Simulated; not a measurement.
Reactions of C2H10BNSi, SMILES `CB(C)[SiH2]N`.

Isolated molecules relaxed with PBE0-D4/def2-TZVP; ΔE leaves out vibrations. CBS: MP2 limit from def2 TZ/QZ plus the TZ coupled-cluster correction, frozen cores. This one scheme is used for every species. DFT in def2-TZVPP. B3LYP here is the variant with VWN-RPA as its local correlation; programs differ in this. def2 core potentials past Kr. For In outer-core shells are correlated without core-valence functions, which leaves a few kJ/mol of doubt a bond. Each species was taken in one conformer, which may not be the lowest.

```csv
reaction,CCSD/CBS(def2) (kJ/mol),B3LYP-D4 (kJ/mol)
`CB(C)[SiH2]N` + `FC1=N[SiH]1F` → `CB(C)[SiH2]F` + `N[SiH]1N=C1F`,-34,-34
`CB(C)[SiH2]N` + H₂ → `CBC` + `N[SiH3]`,-52,-46
`CB(C)[SiH2]N` + `[F][AlH][NH][SiH3]` → `N[SiH2][NH][AlH][F]` + `CB(C)[SiH3]`,-27,-27
`CB(C)[SiH2]N` → `CNB(C)[SiH3]`,-23,-30
`CB(C)[SiH2]N` + `[CH3][In]([NH2])[Cl]` → `CB[SiH2]N` + `C[NH][In]([CH3])[Cl]`,88,87
`CB(C)[SiH2]N` + `O[SiH](S)S` → `N[SiH2][SiH](O)S` + `CB(C)S`,-48,-53
`CB(C)[SiH2]N` + `CCCC(=O)O` → `CCCC(=O)OC` + `CB[SiH2]N`,85,84
`CB(C)[SiH2]N` + HCl → `CB(C)[SiH2]Cl` + NH₃,-65,-65
`CB(C)[SiH2]N` + `CB(O)S` → `COB(C)S` + `CB[SiH2]N`,94,90
`CB(C)[SiH2]N` + `N[SiH](F)S` → `N[SiH2]S[SiH](N)F` + `CBC`,-104,-105
```

(1) Give the CCSD(T)/CBS values in the same order. (Estimate.)

Largest T1 diagnostic: 0.014, for `FC1=N[SiH]1F`.

Results:

(1) The calculation gave: -33, -46, -27, -26, 89, -50, 87, -66, 94, -105 kJ/mol.

Wall-clock times of runs on species here (2 to 17 atoms): PBE0-D4/def2-TZVPP single point (26 runs), 0.05 to 7.5 s each on 2 to 4 threads, plus one NVIDIA H100 GPU for 4 of the runs; PBE0-D4/def2-TZVP vibrational analysis (19 runs), 0.15 s to 4.3 min each on 2 to 4 threads. They ran on various AMD EPYC, Arm Neoverse and Intel Xeon processors (where recorded). Some hosts and some GPUs were shared, so the times are rough. The program was a development build.
